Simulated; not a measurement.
Reactions of C₂H₉FSi₂, SMILES `C[SiH2][SiH](C)F`.

Program: an electronic-structure code. Geometries: PBE0-D4/def2-TZVP. ΔE: electronic, gas phase. CBS: MP2 limit from def2 TZ/QZ plus the TZ coupled-cluster correction, frozen cores. This one scheme is used for every species. DFT in def2-TZVPP. def2 core potentials past Kr. For Ge, Sn, Ta outer-core shells are correlated without core-valence functions, which leaves a few kJ/mol of doubt a bond. Scalar relativity is left out up to krypton. Each species was taken in one conformer, which may not be the lowest.

| reaction | B2PLYP (eV) | r2SCAN-D4 (eV) | PBE-D4 (eV) | CCSD(T)/CBS(def2) (eV) |
| --- | --- | --- | --- | --- |
| `C[SiH2][SiH](C)F` + NH₃ → `C[SiH2]N` + `C[SiH2]F` | -0.63 | -0.52 | -0.36 | -0.57 |
| `C[SiH2][SiH](C)F` + `C=N` → `C=N[SiH](C)F` + `C[SiH3]` | -0.75 | -0.68 | -0.52 | -0.69 |
| `C[SiH2][SiH](C)F` + `CCO` → `CCO[SiH](C)F` + `C[SiH3]` | -1.38 | -1.29 | -1.08 | -1.34 |
| `C[SiH2][SiH](C)F` + `[CH3][SnH]([NH2])[OH]` → `C[SiH](F)[SiH3]` + `C[O][SnH]([CH3])[NH2]` | 0.98 | 1.02 | 0.99 | 1.02 |
| `C[SiH2][SiH](C)F` + `[NH2][Ta]([NH2])(=[O])[Cl]` → `C[SiH](F)[SiH2]N` + `[CH3][Ta]([NH2])(=[O])[Cl]` | 0.66 | 0.68 | 0.70 | 0.63 |
| `C[SiH2][SiH](C)F` + `Cl[CH2][GeH3]` → `C[SiH](F)Cl` + `C[SiH2][CH2][GeH3]` | -2.07 | -2.07 | -1.87 | -2.10 |
| `C[SiH2][SiH](C)F` + `BO` → `C[SiH2][SiH](O)F` + `BC` | 0.37 | 0.39 | 0.46 | 0.37 |

Largest T1 diagnostic: 0.020, for `[NH2][Ta]([NH2])(=[O])[Cl]`.

Wall times of runs on species here (4 to 15 atoms): PBE-D4/def2-TZVPP single point (21 runs), 0.75 to 4.5 s each on 2 to 4 threads, plus one NVIDIA H100 GPU for 3 of the runs; PBE0-D4/def2-TZVP vibrational analysis (17 runs), 7.5 s to 4.6 min each on 2 to 4 threads. They ran on various AMD EPYC, Arm Neoverse and Intel Xeon processors (where recorded). Some hosts and some GPUs were shared, so the times are rough. The program was a development build.
